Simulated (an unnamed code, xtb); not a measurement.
## C2H10AlBSi: which of two structures lies lower

We compare a, `B[CH2][AlH][CH2][SiH3]`, a singlet, with b, a singlet given by its coordinates. Both are isolated molecules in the gas phase, relaxed with r2SCAN-D4/def2-SVP; the shapes shown needn't be the lowest conformers.

a (Å):

| atom | x (Å) | y (Å) | z (Å) |
| --- | --- | --- | --- |
| C | -0.4584 | 0.2955 | -3.8307 |
| C | 0.7949 | 0.3667 | -0.6800 |
| Al | 0.9533 | 0.8716 | -2.5560 |
| B | -1.5674 | 1.2916 | -3.5573 |
| Si | 1.3110 | -1.3977 | -0.2936 |
| H | -2.3456 | 1.1173 | -2.6424 |
| H | -1.6366 | 2.3333 | -4.1754 |
| H | 0.0383 | 0.3374 | -4.8136 |
| H | -0.6296 | -0.7369 | -3.4734 |
| H | 2.2307 | 1.6364 | -3.1070 |
| H | 1.4052 | 1.0414 | -0.0516 |
| H | -0.2603 | 0.4738 | -0.3638 |
| H | 0.4685 | -2.3643 | -1.0673 |
| H | 1.1812 | -1.7322 | 1.1585 |
| H | 2.7362 | -1.6270 | -0.6929 |

b (Å):

```xyz
15

C    -1.3641    0.0602    0.5875
C     0.6412    1.8583   -1.6091
Al    0.0314    1.4896    0.2082
B    -2.1544   -0.0570   -0.7000
Si    0.0952   -1.0539    0.8857
H    -1.6467   -0.5253   -1.6992
H    -3.2892    0.3615   -0.7778
H    -1.9062    0.3565    1.4998
H     0.2670   -1.5194    2.2889
H     1.3046   -0.1017    0.6595
H     0.3098   -2.1392   -0.1077
H     0.3615    2.3834    1.4782
H     0.7311    0.9446   -2.2193
H     1.6159    2.3741   -1.6231
H    -0.0768    2.5155   -2.1322
```

Close contacts (Å): C1–Al3 2.03, C1–B4 1.52, C1–Si5 1.86, C2–Al3 1.95, Al3–Si5 2.63, C1–H8 1.10, C2–H13 1.10, C2–H14 1.10, C2–H15 1.11, Al3–H10 2.09, Al3–H12 1.59, B4–H6 1.21, B4–H7 1.21, Si5–H9 1.49, Si5–H10 1.56, Si5–H11 1.49.

Q: Estimate E(b) − E(a) at the level CCSD(T)/def2-SVP + ΔMP2/def2-TZVPP.

A: Calculated at CCSD(T)/def2-SVP + ΔMP2/def2-TZVPP: E(b) − E(a) = −3.4 kcal/mol, so structure b lies lower.

Level by level:

```
                             level            geometry  E(b) − E(a) (kcal/mol)  departure from the last row (kcal/mol)  job, with rough time for the two
                r2SCAN-D4/def2-SVP  r2SCAN-D4/def2-SVP                      −3.7                                    −0.3             optimisation, 4.2 min
                       HF/def2-SVP  r2SCAN-D4/def2-SVP                      +1.6                                    +5.0           part of the CCSD(T) run
                      MP2/def2-SVP  r2SCAN-D4/def2-SVP                      −1.9                                    +1.5           part of the CCSD(T) run
                  CCSD(T)/def2-SVP  r2SCAN-D4/def2-SVP                      −1.9                                    +1.5                      single point
CCSD(T)/def2-SVP + ΔMP2/def2-TZVPP  r2SCAN-D4/def2-SVP                      −3.4                                                        single point, 50 s
```

HF/def2-SVP puts the two in the other order. The largest departure from CCSD(T)/def2-SVP + ΔMP2/def2-TZVPP is that of HF/def2-SVP, 5.0 kcal/mol. A small imaginary or near-zero mode remains, so no thermal terms are given. Levels run at GFN2-xTB geometries aren't shown. The last row adds to CCSD(T) the change of the MP2 difference between the two basis sets, here −1.5 kcal/mol.

The correlated steps freeze 13 core orbitals. Programs: unnamed code, xtb 6.7.1; the last row on 2 threads of Intel(R) Xeon(R) Platinum 8259CL CPU @ 2.50GHz (Skylake/Cascade Lake) on a shared host.

Wall-clock times with 15 atoms in the input: unnamed code (10 runs), 0.34 s to 2.5 min each. They ran on 2 threads of Intel Xeon Platinum 8259CL (Skylake/Cascade Lake). The times give a sense of scale. The machines were shared, and the unnamed code was a development build.
